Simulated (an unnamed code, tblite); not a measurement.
Forces on fac-MoCl3(NCMe)3 (C₆H₉Cl₃MoN₃) at its PBE-D4/def2-SVP geometry. The state is a quartet with charge 0.

In the def2 sets Mo takes a core potential; there is no spin–orbit coupling. The xTB rows come from tblite. Single mean-field runs in def2-TZVP are fitted with def2-universal-jkfit. Another isomer (quartet) lies 0.20 eV lower at PBE0-D4/def2-TZVP; other spin states weren't run for this one.

GFN1-xTB (tblite), largest force 1.30 eV/Å:

```xyz
22
positions Å, forces eV/Å
C     1.419    0.843    2.210   -0.380    0.164   -1.124
C     1.948    0.779    3.557    0.143   -0.014    0.359
C     1.180   -1.715   -1.814   -0.292    1.106    0.357
C     1.597   -2.988   -2.368    0.112   -0.338   -0.151
C    -2.702    0.513   -0.163    1.136    0.286   -0.252
C    -4.116    0.293    0.066   -0.378   -0.055    0.060
Cl   -0.382    1.602   -3.079    0.036    0.063    0.001
Cl   -0.207    3.482   -0.125    0.033    0.024   -0.060
Cl    2.649    1.846   -1.333   -0.027    0.057   -0.035
Mo    0.389    1.304   -0.855   -0.313   -1.052    0.689
N     1.010    0.935    1.114    0.285   -0.059    0.758
N     0.861   -0.665   -1.401    0.223   -0.724   -0.290
N    -1.568    0.728   -0.371   -0.787   -0.144    0.141
H     1.565    1.630    4.158    0.171   -0.422   -0.324
H     3.055    0.838    3.535   -0.557   -0.035   -0.019
H     1.655   -0.167    4.058    0.126    0.468   -0.293
H     2.705   -3.042   -2.410   -0.555    0.053    0.041
H     1.203   -3.101   -3.399    0.179    0.080    0.523
H     1.226   -3.833   -1.753    0.169    0.461   -0.283
H    -4.637    0.122   -0.899    0.290    0.081    0.470
H    -4.565    1.184    0.552    0.253   -0.437   -0.238
H    -4.284   -0.587    0.719    0.132    0.441   -0.330
```

GFN2-xTB (tblite), largest force 1.60 eV/Å:

```
C -0.271 0.204 -0.916
C 0.022 -0.005 0.058
C -0.203 0.929 0.225
C 0.016 -0.056 -0.022
C 0.898 0.298 -0.243
C -0.060 -0.011 0.012
Cl 0.103 0.031 0.201
Cl 0.084 -0.174 -0.121
Cl -0.228 0.004 0.011
Mo -0.385 -1.297 0.849
N 0.268 -0.037 0.689
N 0.211 -0.653 -0.279
N -0.722 -0.117 0.119
H 0.159 -0.427 -0.386
H -0.592 -0.028 -0.072
H 0.110 0.476 -0.342
H -0.584 0.106 0.058
H 0.172 0.134 0.556
H 0.157 0.509 -0.268
H 0.351 0.098 0.472
H 0.314 -0.438 -0.258
H 0.181 0.454 -0.342
```

PBE-D4/def2-TZVP (unnamed code), largest force 1.08 eV/Å:

```
C -0.287 0.068 -0.773
C 0.076 0.004 0.173
C -0.224 0.742 0.289
C 0.060 -0.158 -0.083
C 0.799 0.155 -0.148
C -0.186 -0.016 0.022
Cl 0.032 -0.011 0.090
Cl 0.025 -0.088 -0.031
Cl -0.093 -0.021 0.019
Mo 0.075 0.254 -0.166
N 0.364 -0.108 1.010
N 0.283 -0.978 -0.359
N -1.037 -0.220 0.204
H 0.090 -0.221 -0.175
H -0.295 -0.017 -0.014
H 0.066 0.245 -0.154
H -0.293 0.032 0.021
H 0.095 0.047 0.277
H 0.088 0.242 -0.148
H 0.157 0.046 0.247
H 0.137 -0.229 -0.128
H 0.070 0.231 -0.173
```

Wall-clock times with 22 atoms in the input: PBE-D4/def2-TZVP single point in the unnamed code, 10 s on one NVIDIA H100 GPU, with 2 threads of AMD EPYC 7R13. The hosts and some GPUs were shared with other jobs. The unnamed code was a development build.
